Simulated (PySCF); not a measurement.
TiCpCl3, C5H5Cl3Ti (singlet state).
Bonds: Ti1–C2, Ti1–C3, Ti1–C4, Ti1–C5, Ti1–C6, Ti1–Cl12, Ti1–Cl13, Ti1–Cl14, C2–C3, C2–C6, C3–C4, C4–C5, C5–C6. Hydrogens: H7 on C2; H8 on C3; H9 on C4; H10 on C5; H11 on C6.

NICS is the negative of the GIAO shielding at a point without a nucleus: at the ring centre (0) and 1 Å above and below it (1); zz is the component along the ring normal. Level: GIAO B3LYP/pcSseg-1 (pcSseg-2 on Ti) (PySCF, non-relativistic, gas phase) on the PBE0-D3(BJ)/def2-SVP geometry, one conformer.

Ring bond lengths (Å): C2–C3 1.417, C3–C4 1.412, C4–C5 1.420, C5–C6 1.411, C6–C2 1.418.

Question: What do the NICS probes read (ppm)?

Answer: 
| ring | type | NICS(0) | NICS(1), two faces | NICS(1)zz, two faces | rms pucker (Å) | centre to ring atoms, mean (Å) |
| --- | --- | --- | --- | --- | --- | --- |
| C2–C3–C4–C5–C6 | 5-membered carbocycle | -19.2 | -11.5 / -24.8 | -25.3 / 40.1 | 0.01 | 1.20 |

Question: What do they say, and how far can they be read as aromaticity?

Answer: 
- C2–C3–C4–C5–C6: mean NICS(1)zz 7.4 ppm, deshielded. C2, C3, C4, C5, C6 have four or more neighbours, and the NICS criterion for π rings isn't applied. The two faces differ by 65.4 ppm, so no symmetry operation interchanges them.

Question: How shielded are the nuclei of the rings and their hydrogens (means over atoms taken as equivalent)?

Answer: 
```json
{"atoms": "C2 (×5)", "environment": "carbon bonded to 2 C, Ti and H", "σ isotropic (ppm)": "53.8"}
{"atoms": "H7 (×5)", "environment": "hydrogen on carbon", "σ isotropic (ppm)": "24.78"}
```

Question: How do the values depend on the level or the medium?

Answer: 
| level | NICS(0), C2–C3–C4–C5–C6 | mean NICS(1)zz, C2–C3–C4–C5–C6 |
| --- | --- | --- |
| B3LYP/pcSseg-1 (pcSseg-2 on Ti), gas | -19.2 | 7.4 |
| PBE/pcSseg-1 (pcSseg-2 on Ti), gas | -17.8 | 7.9 |
| PBE0/pcSseg-1 (pcSseg-2 on Ti), gas | -19.6 | 5.0 |

The geometry is the same throughout.

Wall time of the runs with 14 atoms in the input: B3LYP/pcSseg-1 Ti:pcSseg-2 NMR shielding, 2.2 min; PBE0/pcSseg-1 Ti:pcSseg-2 NMR shielding, 3.1 min; PBE/pcSseg-1 Ti:pcSseg-2 NMR shielding, 3.3 min. They ran on one thread of AMD EPYC. Each time covers all that its run computed. The hosts were shared with other jobs, which can slow a run.
